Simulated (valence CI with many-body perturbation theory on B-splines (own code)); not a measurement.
The numbers below are computed, except where a source is named.
# Es¹⁸⁺: magnetic and hyperfine properties of the levels

Level of theory: valence CI with perturbative core correlation (CI+MBPT): three valence electrons over a frozen Dirac-Fock core [Xe] 4f14 5d10, a basis of 7 s, 7 p, 7 d, 7 f, 4 g, 2 h functions for each j, with the one-electron correlation potential Σ1 (screened to all orders), the two-electron term Σ2, the three-electron term Σ3, Breit, model QED; selected single and double excitations, second order for the rest, scaled by the run's own slope (own B-spline code, finite nucleus).

No measured levels were compared; by estimate terms of the open shell hold to a few per cent of their energy, and close levels can change places; configurations with another count of f electrons can be misplaced by thousands of cm⁻¹.

A/g_I is the dipole constant over the nuclear g factor μ/I (μ in nuclear magnetons, uniformly magnetised nucleus), B/Q the quadrupole constant per barn. Both hold the static response of the core; the bare values leave it out. Large factors of s and p1/2 electrons are usually good to 5 to 10 %; those of open d and f shells near neutrality can be off by tens of per cent, and small factors of p3/2, d and f electrons come from cancelling terms and can be off by a factor of two or in sign, in half-filled shells by more. B is blank for J = 1/2, where it vanishes, and for nearly pure S terms. Energies count from the lowest level.

Levels are named by their leading jj configuration (3d3/2^4 stands for four electrons in 3d with j = 3/2), which in mixed levels can hold well under half, so a name can repeat and another be missing. Letters in brackets count levels of one name in rising energy.

| Level | E (eV) | g | A/g_I (MHz) | A/g_I bare | B/Q (MHz/b) | B/Q bare |
| --- | --- | --- | --- | --- | --- | --- |
| (5f5/2 6s^2) J=5/2 | 0.000 | 0.855 | 1830 | 2060 | 3650 | 2770 |
| (5f7/2 6s^2) J=7/2 | 2.920 | 1.142 | 1240 | 1620 | 4320 | 3010 |
| (6s^2 6p1/2) J=1/2 | 6.725 | 0.664 | 215000 | 203000 |  |  |
| (5f5/2^2 6s) J=7/2 | 22.106 | 0.691 | -65400 | -61600 | 2950 | 2200 |
| (5f5/2^2 6s) J=9/2 | 22.892 | 0.985 | 53000 | 50200 | 2920 | 2150 |
| (5f5/2^2 6s) J=3/2 | 23.304 | 0.467 | -120000 | -114000 | -1080 | -756 |
| (5f5/2^2 6s) J=5/2 | 23.898 | 1.047 | 91700 | 86500 | -1400 | -988 |
| (5f5/2 5f7/2 6s) J=11/2 [a] | 25.004 | 1.128 | 47800 | 45600 | 3720 | 2550 |
| (5f5/2 5f7/2 6s) J=9/2 [a] | 25.457 | 1.129 | 27400 | 26500 | 1300 | 825 |
| (5f5/2 5f7/2 6s) J=7/2 [a] | 25.478 | 1.184 | 41200 | 39500 | -550 | -506 |
| (5f5/2 5f7/2 6s) J=9/2 [b] | 26.463 | 1.014 | 5900 | 5930 | 2460 | 1760 |
| (5f5/2 5f7/2 6s) J=7/2 [b] | 26.704 | 0.968 | -26300 | -24500 | 340 | 295 |
| (5f5/2 5f7/2 6s) J=5/2 [a] | 26.707 | 1.034 | -25200 | -23300 | -936 | -733 |
| (5f7/2^2 6s) J=13/2 | 26.727 | 1.210 | 48000 | 46000 | 4920 | 3300 |
| (5f5/2^2 6s) J=1/2 | 27.066 | 2.490 | 511000 | 485000 |  |  |
| (5f5/2 6s 6p1/2) J=5/2 [a] | 27.854 | 0.767 | -17400 | -16200 | 2040 | 1370 |
| (5f5/2 5f7/2 6s) J=3/2 [a] | 28.067 | 1.334 | 7740 | 8110 | 1300 | 860 |
| (5f5/2 5f7/2 6s) J=5/2 [b] | 28.189 | 1.209 | 77500 | 73600 | -1560 | -1180 |
| (5f5/2 5f7/2 6s) J=11/2 [b] | 28.358 | 1.015 | -39100 | -36200 | 6010 | 4190 |
| (5f7/2^2 6s) J=9/2 | 28.840 | 1.192 | 68300 | 64700 | 205 | 216 |
| (5f5/2 5f7/2 6s) J=3/2 [b] | 28.914 | 1.211 | 52400 | 49900 | -813 | -554 |
| (5f5/2 5f7/2 6s) J=13/2 | 29.776 | 1.095 | 48500 | 45900 | 7690 | 5490 |
| (5f5/2 6s 6p1/2) J=7/2 | 29.863 | 1.032 | 84700 | 80200 | -3000 | -3310 |
| (5f7/2^2 6s) J=7/2 | 30.131 | 1.076 | -36800 | -33900 | -1210 | -1070 |
| (5f7/2^2 6s) J=11/2 | 30.294 | 0.999 | -43700 | -40800 | 6200 | 4370 |
| (5f5/2 5f7/2 6s) J=1/2 | 30.342 | 0.917 | -98400 | -93600 |  |  |
| (5f5/2 6s 6p1/2) J=5/2 [b] | 30.476 | 1.175 | 89900 | 85300 | 3410 | 3090 |
| (5f5/2 6s 6p1/2) J=3/2 | 30.660 | 0.698 | -150000 | -141000 | -923 | -1180 |
| (5f7/2 6s 6p1/2) J=7/2 [a] | 31.450 | 1.249 | 41600 | 39800 | 1960 | 803 |
| (5f7/2^2 6s) J=5/2 | 31.467 | 1.240 | 102000 | 97100 | 577 | 725 |
| (5f7/2^2 6s) J=3/2 | 32.479 | 1.174 | -111000 | -103000 | -2240 | -1620 |
| (5f7/2 6s 6p1/2) J=9/2 | 33.479 | 1.198 | 91300 | 86500 | -5940 | -6520 |
| (5f7/2 6s 6p1/2) J=5/2 | 34.019 | 1.031 | -99200 | -92900 | -586 | -1340 |
| (5f7/2 6s 6p1/2) J=7/2 [b] | 34.334 | 1.032 | -2760 | -2060 | 7250 | 5780 |
| (5f7/2^2 6s) J=1/2 | 35.318 | 1.958 | 610000 | 575000 |  |  |
| (6s^2 6p3/2) J=3/2 | 37.155 | 1.333 | 10700 | 9250 | 27400 | 25000 |
| (6s 6p1/2^2) J=1/2 | 39.421 | 2.148 | 619000 | 583000 |  |  |
| (5f5/2^3) J=9/2 | 46.758 | 0.782 | 3110 | 2540 | 630 | 528 |
| (5f5/2^3) J=3/2 | 48.757 | 0.776 | 1310 | 826 | -332 | -343 |
| (5f5/2^2 5f7/2) J=11/2 [a] | 49.036 | 0.974 | 1690 | 1880 | 1180 | 798 |

Time and hardware: the calculation behind this took 2.2 min (wall time) on one thread of Intel Xeon at 2.3 GHz. The host was shared with other jobs, which can slow a run.
